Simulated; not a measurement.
Reactions of C$_{2}$H$_{5}$BrOSi (`O=C([SiH3])CBr`).

Calculated with an electronic-structure code (gas phase, PBE0-D4/def2-TZVP geometries, no zero-point term in ΔE). CCSD(T)/CBS adds triple-zeta CCSD(T) − MP2 to the extrapolated MP2 energy (def2 sets, frozen cores). This one scheme is used for every species. DFT in def2-TZVPP. B3LYP here is the variant with VWN-RPA as its local correlation; programs differ in this. For Br outer-core shells are correlated without core-valence functions, which leaves a few kJ/mol of doubt a bond. Scalar relativity is left out up to krypton. One conformer a species, not always the lowest. Close contacts that the SMILES don't draw, and that count in the energies: Br···Al 2.71 Å in `O=[C]([AlH2])CBr`.

| reaction | ωB97X-V (eV) | PBE-D4 (eV) | CCSD/CBS(def2) (eV) | B3LYP-D4 (eV) |
| --- | --- | --- | --- | --- |
| `O=C([SiH3])CBr` + `C=N[SiH2]N` → `C=N[SiH2]N[SiH3]` + `O=CCBr` | -0.73 | -0.61 | -0.76 | -0.73 |
| `O=C([SiH3])CBr` + `CBN` → `CBN[SiH3]` + `O=CCBr` | -0.55 | -0.42 | -0.58 | -0.54 |
| `O=C([SiH3])CBr` + CH₃OH → `COC(=O)[SiH3]` + `CBr` | -0.78 | -0.76 | -0.65 | -0.76 |
| `O=C([SiH3])CBr` + `OCO` → `O=C([SiH3])OCO` + `CBr` | -0.70 | -0.66 | -0.56 | -0.67 |
| `O=C([SiH3])CBr` + H₂ → `O=CCBr` + SiH₄ | -0.42 | -0.32 | -0.44 | -0.39 |
| `O=C([SiH3])CBr` + `[AlH3]` → `O=[C]([AlH2])CBr` + SiH₄ | -0.36 | -0.42 | -0.36 | -0.34 |
| `O=C([SiH3])CBr` → `O=CCBr` + `[SiH2]` | 2.37 | 2.35 | 2.22 | 2.24 |

Q: Give the CCSD(T)/CBS values in the same order. (An estimate is asked.)

A: the program gave: -0.73, -0.55, -0.66, -0.58, -0.37, -0.38, 2.29 eV.

Largest T1 diagnostic: 0.016, for `COC(=O)[SiH3]`.

Wall times of runs on species here (2 to 13 atoms): PBE0-D4/def2-TZVPP single point (16 runs), 0.05 to 4.4 s each; B3LYP-D4/def2-TZVPP single point (16 runs), 0.1 to 7.5 s each; PBE0-D4/def2-TZVP relaxation (16 runs), 0.15 to 87 s each; PBE0-D4/def2-TZVP vibrational analysis (15 runs), 0.15 s to 3.7 min each. They ran on 2 to 4 threads of various AMD EPYC, Arm Neoverse and Intel Xeon processors (where recorded). Some hosts were shared, so the times are rough. The program was a development build.
